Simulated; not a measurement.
Species: At73+. Configuration: [Ne] 3s2.

Calculated with a radial shooting solver on a logarithmic mesh with Libxc functionals: scalar-relativistic Kohn-Sham, PBE, spin-polarised, spherical densities, point nucleus.

Energy parts (eV):
| part | energy |
|---|---|
| total | -430582.23 |
| kinetic | 514289.06 |
| electron-nucleus | -970745.30 |
| Hartree | 30600.69 |
| exchange-correlation | -4726.68 |

Orbitals (lengths in bohr, moments of r in powers of bohr):
| orbital | occ. | eigenvalue (eV) | <r^4> |
|---|---|---|---|
| 1s | 2 | -102832.9 | 2.935e-07 |
| 2s | 2 | -23931.66 | 0.00003925 |
| 2p | 6 | -21368.08 | 0.00003268 |
| 3s | 2 | -9808.264 | 0.001045 |
| 3p | 0 | -9062.434 | 0.001084 |
| 3d | 0 | -8527.667 | 0.0007092 |
| 4s | 0 | -5269.761 | 0.01126 |

The highest occupied level is 3s at -9808.3 eV. The density falls to 0.001 e/bohr^3 at r = 0.45 bohr. For comparison, the ionisation energy in NIST's Atomic Spectra Database is 9830 eV (theoretical). In exact Kohn-Sham theory the highest level is minus the ionisation energy, but local and semilocal functionals leave it too shallow, through self-interaction and a potential that decays too fast; potentials with the right tail come closer.

Beside tabulated values, note that scalar-relativistic runs lack spin-orbit coupling.

Time and hardware: the run behind this took 0.13 s on one thread (processor not recorded).
